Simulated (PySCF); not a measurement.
Two species compared at the same levels of theory.

First species: C4H9NOSi2.
SMILES: `[SiH3]Nc1coc([SiH3])c1`

Second species: C₆H₇FO.
Bonds: C1–C2 (double), C2–C3, C2–C4, C4–C5, C5–F6, C5–C7 (double), C7–O8 (double). Hydrogens: H9, H10 on C1; H11, H12, H13 on C3; H14, H15 on C4.

Levels: CAM-B3LYP/def2-SVPD for dipole moment, HOMO energy, LUMO energy, HOMO–LUMO gap, static isotropic polarisability and electronic spatial extent ⟨r²⟩ about the centre of nuclear charge; TDDFT CAM-B3LYP/def2-SVPD for lowest singlet excitation; TDA CAM-B3LYP/def2-SVPD for lowest triplet excitation (Tamm–Dancoff); GFN2-xTB for rotational constant A and rotational constant C. Geometries: GFN2-xTB. All species are isolated and taken at one optimised geometry, non-relativistic unless stated. Electronic properties by PySCF.

The conformers computed, where there is a choice (atom-mapped SMILES and torsion angles):
- `[SiH3:1][NH:2][c:3]1[cH:4][o:5][c:6]([SiH3:7])[cH:8]1`: Si1–N2–C3–C4 180°
- `[CH2:1]=[C:2]([CH3:3])[CH2:4][C:5]([F:6])=[C:7]=[O:8]`: C1–C2–C4–C5 -103°, C2–C4–C5–F6 -79°

```csv
property,column X,column Y
dipole moment,1.79 D,1.57 D
HOMO energy,-8.07 eV,-7.10 eV
LUMO energy,-0.86 eV,0.83 eV
HOMO–LUMO gap,7.21 eV,7.93 eV
lowest singlet excitation,2.55 eV,5.15 eV
lowest triplet excitation (Tamm–Dancoff),2.09 eV,3.49 eV
static isotropic polarisability,74.8 au,110.8 au
electronic spatial extent ⟨r²⟩ about the centre of nuclear charge,1083 bohr²,1922 bohr²
rotational constant A,3.079 GHz,3.521 GHz
rotational constant C,1.074 GHz,0.573 GHz
```

Task: Which column belongs to which species?

Result: Column X is the second species and column Y the first. The first has 17 atoms and 76 electrons, the second 15 and 60.

Task: How does each property change from the first species to the second?

Result: dipole moment +0.22 D; HOMO energy -0.97 eV; LUMO energy -1.69 eV; HOMO–LUMO gap -0.72 eV; lowest singlet excitation -2.60 eV; lowest triplet excitation (Tamm–Dancoff) -1.40 eV; static isotropic polarisability -36.0 au; electronic spatial extent ⟨r²⟩ about the centre of nuclear charge -839 bohr²; rotational constant A -0.442 GHz; rotational constant C +0.501 GHz.

On the first: The 8 singlets span 5.15 to 6.65 eV, and their oscillator strengths add up to 0.57. The dipole matches unit charges of opposite sign 0.33 Å apart (1 e·Å = 4.8032 D).

On the second: The polarisability is 11.09 Å³ as a volume (1 au = 0.148185 Å³), or 1.25 au for each of the 60 electrons. The dipole matches unit charges of opposite sign 0.37 Å apart (1 e·Å = 4.8032 D).

Run times: of two timed runs behind this (TDDFT CAM-B3LYP/def2-SVPD; inputs of 15 to 17 atoms), the shorter took 62 s of wall time and the longer 1.8 min, on one thread of Arm Neoverse N1 or Arm Neoverse V2. The hosts were shared with other jobs.
